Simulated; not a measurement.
Species: Ac72+. Configuration: [Ne] 3s2 3p5. Calculated with a radial shooting solver on a logarithmic mesh with Libxc functionals: non-relativistic Kohn-Sham, PBE, spin-polarised, spherical densities, point nucleus; open shells are filled with parallel spins first (spin-orbit coupling, left out, can overturn this in heavy ions); relativity is left out, which matters for an element this heavy.

Normalised radial functions P(r) = r R(r), r in bohr:

```
   r/bohr * 3p up, o 3d up, + 3d down (the largest magnitude, 2.88, reaches the edge; | marks zero, & curves that meet)
 0.001499                             &
 0.001676                             &
  0.00186                             &
 0.002081                             &
 0.002309                             &
 0.002582                             &
 0.002888                             &*
 0.003205                             &*
 0.003585                             &*
 0.003977                             &*
 0.004449                             &*
 0.004936                             &*
 0.005521                             & *
 0.006176                             & *
 0.006853                             &  *
 0.007665                             &  *
 0.008505                             &   *
 0.009513                             &   *
  0.01056                             &    *
  0.01181                             &     *
  0.01321                             |&     *
  0.01465                             |&      *
  0.01639                             |&       *
  0.01819                             |o+       *
  0.02034                             | &         *
  0.02257                             |  &         *
  0.02525                             |  &          *
  0.02824                             |   &          *
  0.03133                             |    &          *
  0.03505                             |      &        *
  0.03889                             |       &       *
  0.04349                             |         &    *
  0.04826                             |           & *
  0.05398                             |          *  &
  0.06038                             |      *         &
    0.067                             |  *               &
  0.07494                           * |                     &
  0.08315                      *      |                       &
    0.093                *            |                         &
   0.1032           *                 |                          &
   0.1154       *                     |                          &
   0.1291    *                        |                         &
   0.1433  *                          |                        &
   0.1602   *                         |                     &
   0.1778     *                       |                  &
   0.1989        *                    |               &
   0.2207            *                |           &
   0.2468                 *           |        &
   0.2761                     *       |     &
   0.3063                        *    |   &
   0.3426                          *  | &
   0.3802                           * |&
   0.4252                            *&
   0.4718                             &
   0.5278                             &
```

3p up: eigenvalue -8849.3 eV, 1 radial node at r = 0.0720 bohr, <r> = 0.156 bohr, 90 % of the charge inside 0.229 bohr. 3d up (empty): eigenvalue -8557.2 eV, 0 radial nodes, <r> = 0.133 bohr, 90 % of the charge inside 0.202 bohr. 3d down (empty): eigenvalue -8547.9 eV, 0 radial nodes, <r> = 0.133 bohr, 90 % of the charge inside 0.202 bohr.

The calculation behind this needed 0.09 s on one thread (processor not recorded).
